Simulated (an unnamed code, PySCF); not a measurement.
Another site gives an ion 2.66 eV lower (`c1cc[nH+]cc1`) at the level frozen-core CCSD(T)/cc-pVTZ // PBE0-D4/def2-TZVP (unnamed code).

Cartesian coordinates (Å):
```xyz
12

C      1.0895    -0.7443    -0.0175
C     -0.2052    -1.2046     0.0684
C     -1.3045    -0.2661     0.0770
N     -1.0762     1.1154    -0.0011
C      0.1449     1.5214    -0.0808
C      1.2618     0.6272    -0.0924
H      1.9364    -1.4193    -0.0265
H     -0.4264    -2.2664     0.1306
H     -2.0411    -0.5416    -0.7090
H     -1.9593    -0.4611     0.9542
H      0.3190     2.5923    -0.1410
H      2.2611     1.0472    -0.1619
```
Charge +1, spin multiplicity 1.

**Question.** Estimate the S1 oscillator strength, HOMO and hole reorganisation energy (four-point) that PySCF with PBE0-D4/def2-TZVP returns for this input.

**Answer.** 
The S1 oscillator strength is 0.002 and the HOMO comes out as -13.28 eV. The hole reorganisation energy (four-point) comes out as 1.079 eV.
